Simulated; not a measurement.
Values are calculated unless marked as measured or tabulated.
Q: These are the eigenvalues of the occupied orbitals of an atom or ion with whole-number occupations (eV). Code: a radial shooting solver on a logarithmic mesh with Libxc functionals. Model: Dirac Kohn-Sham, PBE, spin-unpolarised, spherical densities, finite nucleus; Fermi nuclear charge, rms radius of each element as measured or else 0.836 A^(1/3) + 0.57 fm.

| orbital | eigenvalue |
|---|---|
| 1s1/2 | -142158.0 |
| 2s1/2 | -27446.97 |
| 2p1/2 | -26586.99 |
| 2p3/2 | -20740.88 |
| 3s1/2 | -7122.371 |
| 3p1/2 | -6719.338 |
| 3p3/2 | -5343.200 |
| 3d3/2 | -4707.697 |
| 3d5/2 | -4443.263 |
| 4s1/2 | -1913.637 |
| 4p1/2 | -1725.286 |
| 4p3/2 | -1351.722 |
| 4d3/2 | -1054.004 |
| 4d5/2 | -987.6731 |
| 4f5/2 | -595.3834 |
| 4f7/2 | -576.9604 |
| 5s1/2 | -455.0425 |
| 5p1/2 | -377.0455 |
| 5p3/2 | -280.3008 |
| 5d3/2 | -165.9502 |
| 5d5/2 | -151.6124 |
| 6s1/2 | -79.6922 |
| 6p1/2 | -56.1336 |
| 6p3/2 | -40.6262 |
| 5f5/2 | -26.6391 |
| 5f7/2 | -24.5691 |
| 7s1/2 | -17.5303 |

Which element is it, and in what charge state? The configuration may be excited. Open shells, if any, fill j = l - 1/2 first.

A: Z = 100, fermium, charge +2: Fm2+ in [Rn] 5f11 7s1. The list shows which subshells hold electrons but not how many an open one holds; the 1s level, -5224.2 hartree, gives Z - s = 102.2 by -(Z - s)^2/2, which with screening and relativity narrows Z to a few neighbours, and the depths of the outer levels then fix element, charge and occupations together.

The calculation behind this took 0.27 s (wall time) on one thread (processor not recorded).
